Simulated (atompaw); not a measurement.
**Building the PAW (atompaw) potential for N (Z = 7) (LDA (PW92), scalar-relativistic).**

atompaw 4.2.0.5 was run on this input:

```
N 7
LDA-PW scalarrelativistic loggrid 1500 logderivrange -4 5 226
2 2 0 0 0 0
2 1 2
0 0 0
c
v
v
1
1.05 0.90 0.90 0.65
y
1.35
n
y
0.35
n
bloechl besselshape
2 0 vpsmatchnc
PWSCFOUT
UPFDX 0.0125d0 UPFXMIN -7.d0 UPFZMESH 7.d0
END
```

Command:

```bash
atompaw < N.input > N.log
```

Resulting log (summary file):

```
[... start of the log left out ...]
 Completed calculations for N (SC)

 Exchange-correlation type: LDA, Perdew-Wang correlation

 Radial integration grid is logarithmic
 r0 =   1.0695298E-03 h =   7.4867086E-03   n =      1500 rmax =   8.0000000E+01

 Scalar relativistic calculation

 SCatom converged in   1 iterations
   nz     =   7.00
   delta  =       1.140717729479E-18

 Valence Electron Orbital energies:
  n  l      occupancy      energy
   2  0      2.0000000E+00 -2.3704075E+00
   2  1      2.0000000E+00 -1.5300556E+00

 Total energy
   Total                    :     -107.09993991867731
   Valence                  :      -25.76194322093333

 PAW parameters:
       lmax =            1
         rc =    1.0551778726505201
        irc =          922
   rc_shape =   0.90151002810475167
    rc_vloc =   0.90151002810475167
    rc_core =   0.65307503222858709

iter nodes cp cpmin cpmax 999 1 1.1853602E+01 1.1760508E+01 1.0000000E+02
iter nodes del 999 1 -1.0833194452845851
bsolv iter cp 1000 11.995333098206558
iter nodes cp cpmin cpmax 1000 1 1.1995333E+01 1.1760508E+01 1.0000000E+02
iter nodes del 1000 1 -0.96987220938166685
terminating projector 1000
```

The run stopped because the iteration for the Blöchl projector did not settle.

The run took about 0.23 s on one core of a shared server CPU.
